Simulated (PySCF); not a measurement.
Species: `O=S1(=O)C=C(CC1)[SiH2][SiH3]`. The columns A, B, C and D hold Mulliken, IAO, Hirshfeld and ESP-fitted charges (e) of one PBE0/pcSseg-1 density (PySCF), in a shuffled order. Coordinates in Å (GFN2-xTB); the density's dipole moment is (3.89, -3.54, 1.01) D.

```json
{"atom": "O1", "x": "-3.537", "y": "0.838", "z": "-1.089", "A": "-0.528", "B": "-0.328", "C": "-0.562", "D": "-0.881"}
{"atom": "S2", "x": "-2.371", "y": "0.997", "z": "-0.262", "A": "+0.993", "B": "+0.509", "C": "+1.152", "D": "+1.983"}
{"atom": "O3", "x": "-2.221", "y": "2.248", "z": "0.434", "A": "-0.528", "B": "-0.331", "C": "-0.548", "D": "-0.887"}
{"atom": "C4", "x": "-0.851", "y": "0.614", "z": "-1.121", "A": "-0.172", "B": "-0.070", "C": "-0.449", "D": "-0.390"}
{"atom": "C5", "x": "-0.118", "y": "-0.224", "z": "-0.416", "A": "-0.442", "B": "-0.074", "C": "+0.001", "D": "-0.224"}
{"atom": "Si6", "x": "1.634", "y": "-0.773", "z": "-0.869", "A": "+0.386", "B": "+0.255", "C": "+0.148", "D": "+0.450"}
{"atom": "Si7", "x": "3.146", "y": "0.374", "z": "0.464", "A": "+0.206", "B": "+0.225", "C": "+0.222", "D": "+0.289"}
{"atom": "C8", "x": "-0.712", "y": "-0.681", "z": "0.896", "A": "-0.169", "B": "-0.068", "C": "+0.068", "D": "-0.269"}
{"atom": "C9", "x": "-2.201", "y": "-0.398", "z": "0.910", "A": "-0.301", "B": "-0.074", "C": "-0.443", "D": "-0.469"}
{"atom": "H10", "x": "-0.613", "y": "1.081", "z": "-2.054", "A": "+0.127", "B": "+0.071", "C": "+0.246", "D": "+0.184"}
{"atom": "H11", "x": "1.772", "y": "-0.557", "z": "-2.313", "A": "-0.048", "B": "-0.067", "C": "-0.037", "D": "-0.091"}
{"atom": "H12", "x": "1.644", "y": "-2.229", "z": "-0.660", "A": "-0.047", "B": "-0.071", "C": "-0.055", "D": "-0.098"}
{"atom": "H13", "x": "2.908", "y": "0.114", "z": "1.889", "A": "-0.058", "B": "-0.069", "C": "-0.076", "D": "-0.093"}
{"atom": "H14", "x": "4.520", "y": "-0.045", "z": "0.181", "A": "-0.049", "B": "-0.070", "C": "-0.059", "D": "-0.092"}
{"atom": "H15", "x": "3.078", "y": "1.824", "z": "0.272", "A": "-0.041", "B": "-0.065", "C": "-0.054", "D": "-0.086"}
{"atom": "H16", "x": "-0.213", "y": "-0.126", "z": "1.696", "A": "+0.168", "B": "+0.052", "C": "+0.060", "D": "+0.162"}
{"atom": "H17", "x": "-0.499", "y": "-1.741", "z": "1.050", "A": "+0.154", "B": "+0.052", "C": "+0.052", "D": "+0.156"}
{"atom": "H18", "x": "-2.588", "y": "-0.096", "z": "1.876", "A": "+0.174", "B": "+0.065", "C": "+0.171", "D": "+0.180"}
{"atom": "H19", "x": "-2.788", "y": "-1.212", "z": "0.496", "A": "+0.174", "B": "+0.058", "C": "+0.167", "D": "+0.176"}
```

Question: Which column most likely holds the ESP-fitted charges?

Answer: C. Σ q r misses the density's dipole by 0.05 D (C), 0.86 D (B), 2.13 D (A), 2.18 D (D). Charges fitted to the outside potential are the only set here that is tied to the molecule's multipoles.

Question: And the Hirshfeld charges?

Answer: B. The mean sizes are 0.135 e (B), 0.240 e (C), 0.251 e (A), 0.377 e (D), and Hirshfeld charges are commonly the smallest of these schemes.

As computed, A = Mulliken, B = Hirshfeld, C = ESP-fitted, D = IAO. Hydrogens on carbon: Mulliken +0.13 to +0.17, Hirshfeld +0.05 to +0.07, ESP-fitted +0.05 to +0.25, IAO +0.16 to +0.18 e.

The Mulliken scheme gives each basis function's population to the atom it is centred on and halves the overlap population of two atoms between them. The ESP scheme fits charges at the nuclei, held to the total charge, to the electrostatic potential on points at 1.4 to 2.0 times the van der Waals radii.

Isolated species at its GFN2-xTB geometry (one conformer only).

Run time: the PBE0/pcSseg-1 NMR shielding run behind this (19 atoms in its input) took 1.9 min (wall time) on one thread of Arm Neoverse N1, with a peak memory of 1.1 GiB. The host was shared, so the time is rough.
